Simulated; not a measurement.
Reactions of C$_{2}$H$_{10}$AlNSi, SMILES `C[SiH](N)[CH2][AlH2]`.

Isolated molecules relaxed with PBE0-D4/def2-TZVP; ΔE leaves out vibrations. CCSD(T)/CBS adds triple-zeta CCSD(T) − MP2 to the extrapolated MP2 energy (def2 sets, frozen cores). This one scheme is used for every species. Triplets are unrestricted, without spin–orbit coupling. One conformer a species, not always the lowest.

```json
{"reaction": "`C[SiH](N)[CH2][AlH2]` + HCl → `C[SiH](N)Cl` + `[CH3][AlH2]`", "MP2/CBS(def2) (kJ/mol)": "-107"}
{"reaction": "`C[SiH](N)[CH2][AlH2]` → `[CH2]` (triplet) + `C[SiH](N)[AlH2]`", "MP2/CBS(def2) (kJ/mol)": "529"}
{"reaction": "`C[SiH](N)[CH2][AlH2]` + NH₃ → `C[SiH](N)N` + `[CH3][AlH2]`", "MP2/CBS(def2) (kJ/mol)": "-48"}
{"reaction": "`C[SiH](N)[CH2][AlH2]` + CH₃NH₂ → `CN[SiH](C)N` + `[CH3][AlH2]`", "MP2/CBS(def2) (kJ/mol)": "-53"}
{"reaction": "`C[SiH](N)[CH2][AlH2]` + H₂S → `C[SiH](N)CS` + `[AlH3]`", "MP2/CBS(def2) (kJ/mol)": "67"}
{"reaction": "`C[SiH](N)[CH2][AlH2]` + H₂ → `C[SiH2][CH2][AlH2]` + NH₃", "MP2/CBS(def2) (kJ/mol)": "38"}
```

**Question.** Give the CCSD(T)/CBS values in the same order. (Best estimate.)

**Answer.** The program gave: -103, 506, -48, -51, 67, 31 kJ/mol.

Largest T1 diagnostic: 0.011, for `[CH2]` (triplet).

Wall times of runs on species here: PBE0-D4/def2-TZVP vibrational analysis (11 runs), 0.15 s to 5 min each. They ran on 2 to 4 threads of AMD EPYC 7R13 or Arm Neoverse V2 (where recorded), plus one NVIDIA H100 GPU for one of the runs. Some shared hosts and GPUs; development build.
